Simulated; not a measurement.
Someone meant to run BLYP/def2-SVP run with an electronic-structure code on C4H3O, charge -1, singlet, at a GFN2-xTB geometry (a gas-phase anion, which may not be bound at this level).

Input for the program:
Input:
```yaml
crystal:
  periodic: [false, false, false]
  atoms:
    - {symbol: O, position_ang: [0.00331424, -0.00072523, 1.15085558]}
    - {symbol: C, position_ang: [-0.00480857, 1.10916172, 0.26448605]}
    - {symbol: C, position_ang: [0.00618756, -1.05863609, 0.30308132]}
    - {symbol: C, position_ang: [-0.00715679, 0.81484723, -1.06555540]}
    - {symbol: C, position_ang: [0.00039392, -0.64547339, -0.98975849]}
    - {symbol: H, position_ang: [-0.00807905, 2.06158188, 0.79005941]}
    - {symbol: H, position_ang: [0.01244746, -2.04160206, 0.76339482]}
    - {symbol: H, position_ang: [0.00142101, -1.33357490, -1.83381975]}
basis:
  gaussian:
    orbitals: def2-SVP
hamiltonian:
  xc: blyp
total_charge: -1
magnetization: {spin_polarized: true, initial_magnetization: 2}
```

It wrote (shortened):

```
Functional definition: BLYP
949 factors; their error is unknown
mean field evaluation 1: about -6224.4316 eV, gradient 3.2e1 eV
mean field evaluation 2: about -6180.1051 eV, gradient 8.5e1 eV
mean field evaluation 4: about -6226.6886 eV, gradient 2.7e1 eV
mean field evaluation 8: about -6230.7296 eV, gradient 2.2e0 eV
mean field evaluation 16: about -6230.7023 eV, gradient 3.6e-2 eV
mean field evaluation 32: about -6224.4316 eV, gradient 3.2e1 eV
mean field evaluation 64: about -6229.2755 eV, gradient 2.4e0 eV
mean field evaluation 96: about -6230.4599 eV, gradient 4.4e-6 eV
mean field evaluation 128: about -6230.6118 eV, gradient 4.0e0 eV
mean field evaluation 160: about -6230.2767 eV, gradient 8.3e0 eV
mean field -6230.72760382 eV, -228.9750161015 hartree, gradient 1.3e-5 eV, S^2 2.008196; 14 other end points of the search recorded, 0 dependent functions left out
reference -6230.72788963 eV, -228.9750266049 hartree; 19, 17 occupied and 66, 68 virtual orbitals, 949 factors
Total energy: -6230.72788963 eV, -228.9750266049 hartree
```

Problem. Find the mistake and give the fix.

Solution. 2 unpaired electrons were typed, another state of the same parity. The run ends without an error, but with the wrong result: -228.97503 Eh against -229.11490 Eh for the correct input (87.8 kcal/mol). Signs: <S^2> 2.01 in place of 0.00. Mend: 0.
```diff
 total_charge: -1
-magnetization: {spin_polarized: true, initial_magnetization: 2}
```
